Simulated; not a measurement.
Species: W+. Configuration: [Xe] 4f14 5d4 6s1 (the NIST ground configuration). Method: Dirac Kohn-Sham, HCTH/407, spin-unpolarised, spherical densities, point nucleus; open shells fill j = l - 1/2 first; computed with a radial shooting solver on a logarithmic mesh with Libxc functionals.

Normalised radial functions P(r) = r R(r) (large component), r in bohr:

r,5s1/2,5d3/2,6s1/2
0.0006781,0.0481,0.0000,0.0158
0.0007894,0.0542,0.0000,0.0178
0.0009263,0.0613,0.0000,0.0201
0.001078,0.0687,0.0000,0.0226
0.001266,0.0774,0.0000,0.0254
0.001473,0.0863,0.0000,0.0284
0.001729,0.0966,0.0000,0.0317
0.002013,0.1071,0.0001,0.0352
0.002362,0.1188,0.0001,0.0390
0.00275,0.1304,0.0001,0.0428
0.003227,0.1429,0.0002,0.0469
0.003756,0.1546,0.0002,0.0508
0.004408,0.1664,0.0004,0.0546
0.005132,0.1763,0.0005,0.0579
0.005974,0.1843,0.0008,0.0605
0.007011,0.1894,0.0012,0.0622
0.008162,0.1900,0.0017,0.0624
0.009578,0.1845,0.0025,0.0606
0.01115,0.1721,0.0037,0.0565
0.01309,0.1495,0.0054,0.0491
0.01523,0.1179,0.0078,0.0387
0.01788,0.0728,0.0115,0.0239
0.02081,0.0190,0.0164,0.0062
0.02442,-0.0477,0.0237,-0.0157
0.02843,-0.1168,0.0332,-0.0384
0.03336,-0.1892,0.0466,-0.0622
0.03884,-0.2487,0.0633,-0.0817
0.04522,-0.2881,0.0842,-0.0946
0.05306,-0.2950,0.1108,-0.0967
0.06177,-0.2576,0.1398,-0.0843
0.07249,-0.1660,0.1719,-0.0541
0.08439,-0.0332,0.2003,-0.0104
0.09904,0.1358,0.2220,0.0452
0.1153,0.2918,0.2276,0.0962
0.1353,0.4050,0.2095,0.1329
0.1575,0.4205,0.1630,0.1372
0.1848,0.3106,0.0810,0.0999
0.2152,0.0920,-0.0235,0.0269
0.2505,-0.1908,-0.1405,-0.0664
0.294,-0.4682,-0.2540,-0.1561
0.3422,-0.6152,-0.3266,-0.2001
0.4016,-0.5698,-0.3409,-0.1774
0.4675,-0.3234,-0.2827,-0.0873
0.5487,0.0909,-0.1483,0.0558
0.6387,0.5270,0.0315,0.1965
0.7496,0.9088,0.2464,0.2999
0.8726,1.1154,0.4443,0.3199
1.024,1.1384,0.6165,0.2431
1.192,1.0034,0.7262,0.0882
1.399,0.7656,0.7756,-0.1266
1.629,0.5214,0.7624,-0.3367
1.896,0.3128,0.7014,-0.5126
2.225,0.1581,0.6022,-0.6299
2.59,0.0712,0.4905,-0.6634
3.04,0.0257,0.3692,-0.6199
3.539,0.0081,0.2630,-0.5237
4.153,0.0019,0.1716,-0.3980
4.834,0.0004,0.1063,-0.2785
5.673,0.0000,0.0567,-0.1651
6.604,0.0000,0.0266,-0.0843
7.75,0.0000,0.0101,-0.0345
9.023,0.0000,0.0034,-0.0123
10.59,0.0000,0.0009,-0.0033
12.33,0.0000,0.0002,-0.0008

5s1/2: eigenvalue -86.505 eV, 4 radial nodes at r = 0.0218, 0.0872, 0.227, 0.531 bohr, <r> = 1.07 bohr, 90 % of the charge inside 1.53 bohr. 5d3/2: eigenvalue -12.113 eV, 2 radial nodes at r = 0.208, 0.623 bohr, <r> = 1.92 bohr, 90 % of the charge inside 3.03 bohr. 6s1/2: eigenvalue -12.013 eV, 5 radial nodes at r = 0.0218, 0.0871, 0.225, 0.517, 1.28 bohr, <r> = 3.00 bohr, 90 % of the charge inside 4.42 bohr.

Timing: the calculation behind this needed 0.26 s of wall time on one thread (processor not recorded).
